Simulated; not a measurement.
A set of 12 reactions (group exchange), with CCSD(T)/CBS values in kJ/mol:

```json
{"reaction": "`[F][SnH]([Br])[Br]` + CH₄ → `[CH3][SnH]([F])[Br]` + HBr", "ΔE": "105.8"}
{"reaction": "`[F][SbH][AlH2]` + `[SbH3]` → `[F][SbH][SbH2]` + `[AlH3]`", "ΔE": "-24.6"}
{"reaction": "`N=C(O)BN` + BH₃ → `BBN` + `N=CO`", "ΔE": "37.6"}
{"reaction": "`C[Si](F)([SiH3])S` + BH₃ → `B[Si](C)(F)S` + SiH₄", "ΔE": "7.5"}
{"reaction": "`CC(=O)CC(=O)C(C)C` + `CC(C)C` → `CC(=O)CC(=O)CC(C)C` + `CCC`", "ΔE": "6.1"}
{"reaction": "`OB(O)[TeH]` + `N[SiH3]` → `N[SiH2][TeH]` + `OBO`", "ΔE": "-39.5"}
{"reaction": "`CCCC(CC)CC` + `CCCNC` → `CCCCNC` + `CCCC(C)CC`", "ΔE": "-4.7"}
{"reaction": "`CBO[SiH2]F` + `CC=O` → `F[SiH3]` + `CBOC(C)=O`", "ΔE": "108.3"}
{"reaction": "`NP(O)O` + GeH₄ → `O[P](O)[GeH3]` + NH₃", "ΔE": "29.3"}
{"reaction": "`O[SiH](F)S` + `N[SiH3]` → `N[SiH2][SiH](O)S` + H–F", "ΔE": "158.2"}
{"reaction": "`[F][Sn]([Cl])([Cl])[Cl]` + `C#N` → `N#[C][Sn]([F])([Cl])[Cl]` + HCl", "ΔE": "78.6"}
{"reaction": "`[SiH3]/C=C/Br` + `CF` → `FC/C=C/Br` + SiH₄", "ΔE": "30.1"}
```

Isolated molecules relaxed with PBE0-D4/def2-TZVP; ΔE leaves out vibrations. CCSD(T)/CBS is the MP2 limit (def2-TZVPP, def2-QZVPP) plus CCSD(T) − MP2 in def2-TZVPP, frozen cores. This one scheme is used for every species. Double bonds are as drawn, so ΔE can hold a change between cis and trans. Functionals use def2-TZVPP. B3LYP here is the variant with VWN-RPA as its local correlation; programs differ in this. def2 core potentials past Kr. For Br, Ge, Sb, Sn, Te outer-core shells are correlated without core-valence functions, which leaves a few kJ/mol of doubt a bond. Scalar relativity is left out up to krypton. Each species was taken in one conformer, which may not be the lowest. Close contacts that the SMILES don't draw, and that count in the energies: S···B 2.10 Å in `B[Si](C)(F)S`.

**Question.** Give the mean, mean absolute and largest difference (level minus CCSD(T)/CBS, kJ/mol) for: PBE-D4, r2SCAN-D4, B3LYP-D4, ωB97M-V, B2PLYP, PBE, PBE0, B3LYP, HF/def2-TZVPP, MP2/def2-TZVPP, HF/def2-QZVPP, MP2/def2-QZVPP, HF/CBS(def2), MP2/CBS(def2). (Estimate.)

**Answer.** Computed: 
| level | mean | mean absolute | largest |
| --- | --- | --- | --- |
| PBE-D4 | -7.6 | 9.0 | -26.2 |
| r2SCAN-D4 | -1.7 | 4.9 | -16.7 |
| B3LYP-D4 | -0.8 | 2.6 | 5.7 |
| ωB97M-V | -0.1 | 3.2 | -8.8 |
| B2PLYP | 0.6 | 2.8 | 12.9 |
| PBE | -7.2 | 9.0 | -28.2 |
| PBE0 | -4.2 | 6.4 | -16.8 |
| B3LYP | -0.3 | 4.6 | 13.8 |
| HF/def2-TZVPP | 9.7 | 12.5 | 46.7 |
| MP2/def2-TZVPP | -0.2 | 3.3 | -8.0 |
| HF/def2-QZVPP | 10.3 | 13.1 | 47.2 |
| MP2/def2-QZVPP | 0.6 | 2.7 | -6.1 |
| HF/CBS(def2) | 10.4 | 13.2 | 47.3 |
| MP2/CBS(def2) | 0.8 | 3.3 | -8.8 |

The largest T1 diagnostic in the set is 0.015, for `[F][SbH][SbH2]` (customary mark 0.02).

CCSD(T)/CBS is a level of theory with its own doubt, and the functionals carry their triple-zeta basis error, so these figures describe this set and don't rank the functionals.

Wall-clock times of runs on species here (2 to 26 atoms): PBE-D4/def2-TZVPP single point (45 runs), 0.2 to 8 s each on 2 to 6 threads, plus one NVIDIA H100 GPU for 5 of the runs; B3LYP-D4/def2-TZVPP single point (45 runs), 0.25 to 13 s each on 2 to 6 threads, plus one NVIDIA H100 GPU for 5 of the runs; B97M-V/def2-TZVPP single point (37 runs), 0.45 to 75 s each on 2 to 6 threads, plus one NVIDIA H100 GPU for 3 of the runs; CCSD(T)/def2-QZVPP single point (16 runs), 0.75 s to 9.2 min each on 2 to 4 threads, plus one NVIDIA H100 GPU for one of the runs; MP2/def2-QZVPP single point (28 runs), 4.1 to 39 s each on 2 to 6 threads, plus one NVIDIA H100 GPU for 5 of the runs; PBE0-D4/def2-TZVP vibrational analysis (34 runs), 1.2 s to 2.8 min each on 2 to 4 threads. They ran on various AMD EPYC, Arm Neoverse and Intel Xeon processors (where recorded). Some hosts and some GPUs were shared, so the times are rough. The program was a development build.
